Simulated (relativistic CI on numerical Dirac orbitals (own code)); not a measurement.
Lr64+: sensitivity of the levels to the model

Base calculation: Dirac-Coulomb-Breit CI, separate exchange-only KLI orbitals for each configuration, a model potential for QED, unscaled Slater integrals.

Configuration list (outside the closed core [Ar] 3d10): 4s2 4p6 4d3, 4s2 4p6 4d2 4f, 4s2 4p5 4d4, 4s2 4p5 4d3 4f, 4s 4p6 4d4, 4s 4p6 4d3 4f, 4s2 4p6 4d 4f 5s, 4s2 4p6 4d2 5s, 4s2 4p6 4d2 5p, 4s2 4p5 4d3 5s, 4s2 4p6 4d2 5f, 4p6 4d4 4f, 4s2 4p6 4d 5s 5p, 4s 4p6 4d2 4f 5s, 4s2 4p6 4d2 6s, 4s2 4p6 4d2 6p, 4s2 4p6 4d2 6f, 4s2 4p6 4d2 7p, 4s2 4p6 4d 4f2, 4s2 4p6 4f3, 4s2 4p5 4d 4f3, 4s 4p6 4d 4f3, 4s2 4p6 4f2 5s, 4p6 4d5, 4p5 4d6, 4p5 4d5 4f, 4s2 4p6 4d 5s2, 4s2 4p6 4f 5s2, 4s2 4p5 4d 4f 5s2, 4s 4p6 4d 4f 5s2. Double excitations out of closed p, d and f shells are left out; levels of such configurations are missing from the list, as are those of other unlisted configurations, and high levels can miss mixing partners. These lack a partner that the ground configuration has and come out too high: 4s2 4p6 4d2 5p, 4s2 4p5 4d3 5s, 4s2 4p6 4d2 5f, 4s2 4p6 4d2 6s, 4s2 4p6 4d2 6p.

The lowest level and the first level of each name with at least 55 % of one term (blank where a level has no safe partner in the second run):

| Level | Base (eV) | Shift (eV) |
| --- | --- | --- |
| 4s2 4p6 4d3 2D_3/2 | 0.000 | 0.000 |
| 4s2 4p6 4d3 4F_5/2 | 98.991 | +0.005 |
| 4s2 4p6 4d3 4P_1/2 | 106.198 | +0.004 |
| 4s2 4p6 4d3 4F_7/2 | 203.655 | +0.009 |
| 4s2 4p6 4d3 2P_1/2 | 212.168 | +0.007 |
| 4s2 4p6 4d3 2H_11/2 | 213.201 | +0.007 |
| 4s2 4p6 4d3 2F_7/2 | 218.695 | +0.006 |
| 4s2 4p6 4d2 4f 4I°_9/2 | 420.159 | -0.325 |
| 4s2 4p5 4d4 2K°_15/2 | 485.639 | -0.173 |

At this charge energies of transitions that change n are usually good to better than 1 %, and those within a shell (Δn = 0) to a few per cent.

Q: One thing was changed in a second run, which moved the levels as shown. Which?
A. one mean potential for all configurations
B. Breit term removed
C. configuration mixing switched off
D. valence Slater integrals scaled by 0.9
E. QED terms removed

A: A. One mean potential for all configurations. One potential for all configurations removes the relaxation of the orbitals, which moves whole configurations and changes the integrals a little.

LS names give the leading component of a level, which can be under half, so a name can repeat, a term be missing and a line seem to break the LS rules.

Time and hardware: of two timed runs behind this, the shorter took 6.6 s of wall time and the longer 7.5 s, on one thread of AMD EPYC 9R45 (Zen 5). The hosts were shared, so the times are rough.
